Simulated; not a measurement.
Problem. Species: Po LV. Configuration: [Ar] 3d10 4s2. Method: scalar-relativistic Kohn-Sham, PBE, spin-polarised, spherical densities, point nucleus; computed with a radial shooting solver on a logarithmic mesh with Libxc functionals. Some entries of the table are withheld. Estimate them.

| orbital | occ. | eigenvalue (hartree) | <1/r> (bohr^-1) |
|---|---|---|---|
| 1s | 2 | -3541.910 | (1) |
| 2s | 2 | -730.2581 | 24.81 |
| 2p | 6 | -639.3763 | 21.58 |
| 3s | 2 | -255.9938 | 9.368 |
| 3p | 6 | (2) | 8.448 |
| 3d | 10 | (3) | 7.912 |
| 4s | 2 | -126.3120 | 4.633 |
| 4p | 0 | (4) | 4.277 |
| 4d | 0 | -106.6454 | 4.023 |
| 5s | 0 | -75.30883 | 2.772 |

Solution. 
(1) 1s <1/r> (bohr^-1): 105.4
(2) 3p eigenvalue (hartree): -229.8888
(3) 3d eigenvalue (hartree): -205.2796
(4) 4p eigenvalue (hartree): -116.3838

Run time: the calculation behind this took 0.16 s of wall time on one thread (processor not recorded).
